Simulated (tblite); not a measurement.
Compound: C9H13F.
Numbering: `[CH2:1]=[C:2]([F:3])[C@@H:4]1[CH2:5][C@H:6]2[CH2:7][CH2:8][C@@H:9]1[CH2:10]2` (hydrogens: H11, H12 on C1; H13 on C4; H14, H15 on C5; H16 on C6; H17, H18 on C7; H19, H20 on C8; H21 on C9; H22, H23 on C10)

Computed geometry: GFN2-xTB, gas phase.

Entries marked ? are missing.

| coordinate | value |
| --- | --- |
| C1=C2 | ? |
| C2–F3 | 1.357 Å |
| C2–C4 | 1.494 Å |
| C4–C5 | 1.548 Å |
| C5–C6 | 1.531 Å |
| C6–C7 | 1.534 Å |
| C7–C8 | ? |
| C8–C9 | ? |
| C9–C10 | 1.528 Å |
| C4–C9 | ? |
| C6–C10 | 1.527 Å |
| C1–H11 | 1.073 Å |
| C1–H12 | 1.075 Å |
| C4–H13 | 1.092 Å |
| C5–H14 | 1.091 Å |
| C5–H15 | 1.089 Å |
| C6–H16 | 1.089 Å |
| C7–H17 | 1.090 Å |
| C7–H18 | 1.090 Å |
| C8–H19 | 1.091 Å |
| C8–H20 | 1.090 Å |
| C9–H21 | 1.089 Å |
| C10–H22 | 1.087 Å |
| C10–H23 | 1.089 Å |
| C1–C2–F3 | 118.4° |
| C1–C2–C4 | 127.2° |
| F3–C2–C4 | ? |
| C2–C4–C5 | 112.9° |
| C2–C4–C9 | 113.0° |
| C5–C4–C9 | 102.5° |
| C4–C5–C6 | ? |
| C5–C6–C7 | 108.5° |
| C5–C6–C10 | 101.3° |
| C7–C6–C10 | 102.0° |
| C6–C7–C8 | 103.2° |
| C7–C8–C9 | 102.8° |
| C8–C9–C10 | 101.2° |
| C4–C9–C8 | ? |
| C4–C9–C10 | 102.9° |
| C6–C10–C9 | 94.1° |

Problem. Fill in the missing values.

Solution. 
- C1=C2 = 1.320 Å, drawn double (terminal =CH2 carbon to vinylic C–F carbon); 0.14 Å below the sum of covalent radii, 1.46 Å.
- C7–C8 = 1.543 Å, drawn single (both ends ring CH2 carbon); 0.02 Å above the sum of covalent radii, 1.52 Å.
- C8–C9 = 1.532 Å, drawn single (ring CH2 carbon to sp3 carbon at a ring junction); 0.01 Å above the sum of covalent radii, 1.52 Å.
- C4–C9 = 1.547 Å, drawn single (allylic carbon to sp3 carbon at a ring junction); 0.03 Å above the sum of covalent radii, 1.52 Å.
- F3–C2–C4 = 114.4°, at the vinylic C–F carbon; the outer atoms are 2.397 Å apart.
- C4–C5–C6 = 103.2°, at the ring CH2 carbon, inside a 5-membered ring; the outer atoms are 2.413 Å apart.
- C4–C9–C8 = 107.3°, at the sp3 carbon at a ring junction; the outer atoms are 2.480 Å apart.

Radii are Cordero's, carbon taken as 0.76, 0.73 or 0.69 Å for four, three, and two or fewer neighbours.

Its GFN2-xTB frequencies are all real (lowest 38 cm⁻¹). One conformer, not necessarily the lowest (C1–C2–C4–C5 -127°).

Wall time of the runs with 23 atoms in the input: GFN2-xTB geometry optimisation, 0.38 s; GFN2-xTB harmonic vibrations run, 1 s. They ran on one thread of Arm Neoverse V1. Each time covers all that its run computed. The hosts were shared with other jobs.
